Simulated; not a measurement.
Results at the PBE0-D4/def2-TZVP geometry: HOMO energy (ωB97M-V/def2-TZVPP) -10.03 eV; size of the dipole moment (PBE/def2-TZVPP) 0.72 D; HOMO–LUMO gap (ωB97M-V/def2-TZVPP) 11.66 eV.

Each molecule was computed in one conformer, which needn't be the lowest.

Problem. Which molecule gave them?
A. `C=[CH][SnH2][CH3]`
B. `O[Si](O)(O)[O][Sn]([F])([F])[O][Si](O)(O)O`
C. `C[S][SnH2][Cl]`
D. `O=C=[N][Sn]([N]=C=O)([N]=C=O)[N]=C=O`

Solution. A. The others give `C[S][SnH2][Cl]`: -9.35, 1.92, 10.17; `O=C=[N][Sn]([N]=C=O)([N]=C=O)[N]=C=O`: -11.56, 0.40, 11.33; `O[Si](O)(O)[O][Sn]([F])([F])[O][Si](O)(O)O`: -11.89, 6.34, 11.95.

Wall times of runs on species here: PBE0-D4/def2-TZVP vibrational analysis (3 runs), 1.9 to 5.9 min each. They ran on 2 to 4 threads of AMD EPYC 7R13 or Intel Xeon Platinum 8581C (where recorded), plus one NVIDIA H100 GPU for one of the runs. Some shared hosts and GPUs; development build.
